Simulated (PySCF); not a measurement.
## A series of derivatives of COC[SiH](C)[SiH3]

Parent skeleton `[CH3:1][O:2][CH2:3][SiH:4]([CH3:5])[SiH3:6]`; one hydrogen on atom 1 is replaced by X. Hydrogens on one atom are averaged.

How the numbers were obtained: shielding tensors at PBE0/pcSseg-1 (GIAO), geometry: GFN2-xTB, in PySCF (relativity neglected, equivalent nuclei averaged, single conformer, in vacuum).

Shifts are taken against calculated references (same method and geometry level): ¹³C, ²⁹Si, ¹H vs TMS; ¹⁷O vs H2O.

Task: Order these by the shift of O2, most shielded first.
A. X = CF3
B. X = CH=NMe
C. X = CONH2
D. X = CH2CN
E. X = OSiH3
F. X = SSiH3

Result: B (16.4 ppm), A (18.9 ppm), C (32.9 ppm), D (38.1 ppm), F (44.8 ppm), E (70.9 ppm).

Task: Order these by the shift of C1, most shielded first.
A. X = COCH3
B. X = CH=NMe
C. X = CF3
D. X = CONH2
E. X = SSiH3
F. X = OSiH3

Result: B (74.8 ppm), C (76.9 ppm), D (79.2 ppm), E (81.3 ppm), A (84.9 ppm), F (96.4 ppm).

Experimental scales use liquid or dissolved standards, which lie at an offset from isolated H2O (liquid H2O: subtract about 36 ppm).

Run times: 9 timed runs behind this (PBE0/pcSseg-1 NMR shielding; inputs of 20 to 24 atoms) took 71 s to 2 min of wall time each (median 1.7 min), on one thread of Arm Neoverse N1 or Arm Neoverse V1. The hosts were shared, so the times are rough.
